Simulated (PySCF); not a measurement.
## CH6GeOSi

The system: CH6GeOSi, a germylene (divalent Ge1, bonded to 1 C + 1 O); neutral, singlet. The structure, one conformer, was relaxed in the gas phase by PBE0-D3(BJ)/def2-SVP. No frequency run checks that it is a minimum.

The strong deshielding of the divalent centre rests on a low-lying excitation, and density functionals tend to overstate it.

SMILES: [CH3][Ge][O][SiH3]

Coordinates in Å:
```
Ge1    -0.854    1.720   -0.491
O2     -1.296    0.239    0.423
Si3    -0.834   -1.263    0.956
C4      1.008    1.203   -0.997
H5     -0.843   -1.286    2.449
H6     -1.794   -2.287    0.447
H7      0.540   -1.624    0.484
H8      1.501    1.996   -1.581
H9      1.611    1.003   -0.094
H10     1.002    0.275   -1.595
```

Shieldings: GIAO PBE0/pcSseg-1. Shifts are against computed references at the same level: C TMS (σ 184.4 ppm), H TMS (σ 31.27 ppm), Si TMS (σ 352.0 ppm). Core levels by delta-SCF with SCAN, pcX-2 on the ionised atom and pcseg-1 elsewhere, spin-free X2C (2p3/2 is the spin-free 2p value less a third of a first-order spin-orbit splitting); from the vacuum level, for chosen atoms.

Task: Give the shieldings and core levels atom by atom.

Result: 
| atoms | bonded to | σ (ppm) | δ (ppm) | core level (eV) |
| --- | --- | --- | --- | --- |
| Ge1 | 1 C + 1 O | 369.9 | - | - |
| O2 | 1 Ge + 1 Si | 95.9 | - | 1s 537.18 |
| Si3 | 1 O + 3 H | 399.1 | -47.1 | 2p3/2 107.18 |
| C4 | 1 Ge + 3 H | 146.5 | 37.9 | 1s 289.83 |
| H5 H6 H7 | 1 Si | 25.97 | 5.29 | - |
| H8 H9 H10 | 1 C | 30.24 | 1.02 | - |

Values are those of this one static structure, with the three H of a rotating XH3 group averaged; atoms that internal rotation interchanges would show their mean in an NMR spectrum.

Shieldings and excitations lack spin-orbit coupling, which matters at and next to atoms heavier than Zn.

The 2 runs behind this took 110 s in all, one thread each of Intel Xeon on a shared host, launched as `OMP_NUM_THREADS=1 python cluster_run.py task.json out`.
